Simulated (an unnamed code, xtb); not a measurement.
# Relative energy of two structures of CH3FLiN

We compare a, a singlet given by its coordinates, with b, a singlet given by its coordinates. Both are isolated molecules in the gas phase, relaxed with PBE0-D3(BJ)/def2-SVP.

a (Å):

| atom | x (Å) | y (Å) | z (Å) |
| --- | --- | --- | --- |
| C | -0.1306 | -0.0556 | 0.1023 |
| F | -2.3742 | 0.0484 | -1.6944 |
| Li | -2.0270 | 0.7729 | -0.2621 |
| N | -0.1383 | -0.7524 | -0.9893 |
| H | 0.8040 | -0.2089 | 0.6785 |
| H | -1.0359 | -0.6249 | -1.5740 |
| H | 0.6210 | -1.3701 | -1.2891 |

Close contacts (Å): C1–Li3 2.10, C1–N4 1.30, F2–Li3 1.64, Li3–N4 2.53, C1–H5 1.11, Li3–H6 2.16, N4–H6 1.08, N4–H7 1.02.

b (Å):

```xyz
7

C    -1.9358   -0.7051   -1.1729
F    -0.7480   -3.2531   -0.9594
Li   -1.8288   -2.9058    0.1536
N    -2.5770   -1.0690   -0.1347
H    -3.2306   -0.3616    0.2081
H    -1.2148   -1.4424   -1.5798
H    -2.0760    0.2792   -1.6515
```

Close contacts (Å): C1–Li3 2.57, C1–N4 1.27, F2–Li3 1.59, Li3–N4 2.00, C1–H6 1.11, C1–H7 1.10, N4–H5 1.02.

Problem. Which of the two would you expect CCSD(T)/def2-TZVPP electronic energies to favour?

Solution. Structure b; the calculation gives E(b) − E(a) = −22.5 kcal/mol.

The same difference at several levels:

```json
{"level": "GFN2-xTB", "geometry": "GFN2-xTB", "E(b) − E(a) (kcal/mol)": "−28.3", "departure from the last row (kcal/mol)": "−5.8", "job, with rough time for the two": "optimisation"}
{"level": "HF/STO-3G", "geometry": "GFN2-xTB", "E(b) − E(a) (kcal/mol)": "−27.9", "departure from the last row (kcal/mol)": "−5.4", "job, with rough time for the two": "single point, 1 s"}
{"level": "r2SCAN-D4/def2-SVP", "geometry": "GFN2-xTB", "E(b) − E(a) (kcal/mol)": "−22.2", "departure from the last row (kcal/mol)": "+0.3", "job, with rough time for the two": "single point, 5.6 s"}
{"level": "PBE0-D3(BJ)/def2-SVP", "geometry": "PBE0-D3(BJ)/def2-SVP", "E(b) − E(a) (kcal/mol)": "−20.4", "departure from the last row (kcal/mol)": "+2.1", "job, with rough time for the two": "optimisation, 77 s"}
{"level": "HF/def2-TZVPP", "geometry": "PBE0-D3(BJ)/def2-SVP", "E(b) − E(a) (kcal/mol)": "−23.8", "departure from the last row (kcal/mol)": "−1.3", "job, with rough time for the two": "part of the CCSD(T) run"}
{"level": "MP2/def2-TZVPP", "geometry": "PBE0-D3(BJ)/def2-SVP", "E(b) − E(a) (kcal/mol)": "−23.8", "departure from the last row (kcal/mol)": "−1.3", "job, with rough time for the two": "part of the CCSD(T) run"}
{"level": "CCSD(T)/def2-TZVPP", "geometry": "PBE0-D3(BJ)/def2-SVP", "E(b) − E(a) (kcal/mol)": "−22.5", "departure from the last row (kcal/mol)": "", "job, with rough time for the two": "single point, 2.1 min"}
```

The levels shown agree on the order. The largest departure from CCSD(T)/def2-TZVPP is that of GFN2-xTB, 5.8 kcal/mol.

With harmonic frequencies from PBE0-D3(BJ)/def2-SVP (ideal gas, rigid rotor, one conformer each, 400 K, 1 atm): the zero-point term adds +0.3 kcal/mol; ΔH is −21.9 and ΔG −22.8 kcal/mol.

The correlated steps freeze 3 core orbitals; the last core shell of Li is correlated, in a basis made for valence electrons. Programs: unnamed code, xtb 6.7.1; the last row on 1 thread of Intel(R) Xeon(R) Processor @ 2.50GHz (Skylake/Cascade Lake) on a shared host.
